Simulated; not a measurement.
Consider the ligand exchange at a Ga–O bond: `[GaH2][O][SbH2]` + `N=CO` → `O/C=[N]/[GaH2]` + `[OH][SbH2]`.

Computed with an electronic-structure code on PBE0-D4/def2-TZVP structures; ΔE is electronic, products minus reactants. CBS: MP2 limit from def2 TZ/QZ plus the TZ coupled-cluster correction, frozen cores. This one scheme is used for every species. Functionals use def2-TZVPP. B3LYP here is the variant with VWN-RPA as its local correlation; programs differ in this. Elements past krypton have def2 core potentials. For Ga, Sb outer-core shells are correlated without core-valence functions, which leaves a few kJ/mol of doubt a bond. Scalar relativity is left out up to krypton. Each species was taken in one conformer, which may not be the lowest.

```tsv
level	ΔE (kcal/mol)	difference from CCSD(T)/CBS
r2SCAN-D4	9.3	-0.8
r2SCANh-D4	9.4	-0.7
r2SCAN0-D4	9.5	-0.6
BHLYP-D4	10.9	0.8
B2PLYP	10.0	-0.1
B3LYP	9.1	-1.0
r2SCAN0	9.4	-0.7
CAM-B3LYP	9.6	-0.5
RPA@PBE/def2-TZVPP	10.6	0.5
MP2/CBS(def2)	9.9	-0.2
CCSD(T)/CBS	10.1	0
```

Largest T1 diagnostic among the species: 0.016.

Leaving LDA and LC-ωPBE aside and taking each functional with its dispersion term where it has one, the values, not all of them listed here, spread over 2.4 kcal/mol, from revPBE-D4 to BHLYP-D4. At CCSD(T), def2-SVP lies +1.9 kcal/mol from the extrapolated value and def2-TZVPP +0.4 kcal/mol. In def2-TZVPP, CCSD(T) changes the Hartree–Fock value by −0.7 kcal/mol (the triples alone add −0.1 kcal/mol) and MP2 changes it by −1.0 kcal/mol.

CCSD(T)/CBS has its own doubt, a few kJ/mol and more with outer-core shells, so smaller differences from it don't rank the levels.

Wall times of runs on species here (5 to 8 atoms): revPBE-D4/def2-TZVPP single point (4 runs), 0.75 to 2.1 s each; BHLYP-D4/def2-TZVPP single point (4 runs), 0.9 to 3.2 s each; r2SCAN-D4/def2-TZVPP single point (4 runs), 1.8 to 4.2 s each; PBE0-D4/def2-TZVP vibrational analysis (4 runs), 23 s to 2.1 min each. They ran on 2 threads of various AMD EPYC, Arm Neoverse and Intel Xeon processors. The hosts were shared, so the times are rough. The program was a development build.
